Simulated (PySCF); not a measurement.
oxirane (C2H4O), singlet, geometry from GFN2-xTB.

PySCF was given this input:
```python
from pyscf import gto, scf, dft

mol = gto.M(
    atom='''
C    -0.001444    0.730008   -0.359953
O    -0.007483    0.001892    0.829653
C     0.007907   -0.731642   -0.356536
H     0.913599    1.268506   -0.579276
H    -0.919226    1.256743   -0.595780
H    -0.903054   -1.271172   -0.589870
H     0.929771   -1.259409   -0.573365
''',
    basis='6-311g**',
    charge=0,
    spin=0,
    verbose=4,
)

mf = dft.RKS(mol)
mf.xc = 'revpbe'
mf.kernel()
```

### Question
What is the computed nuclear repulsion energy (REVPBE/6-311G** in PySCF)?

### Answer
76.2985 Eh

### Question
Predict the HOMO-LUMO gap from REVPBE/6-311G**.

### Answer
6.98 eV

### Question
What dipole moment does REVPBE/6-311G** give?

### Answer
1.64 D

### Question
Predict the Mulliken (on the basis functions themselves) charges in atom order from REVPBE/6-311G**.

### Answer
C1 -0.10, O2 -0.25, C3 -0.10, H4 0.11, H5 0.11, H6 0.11, H7 0.11
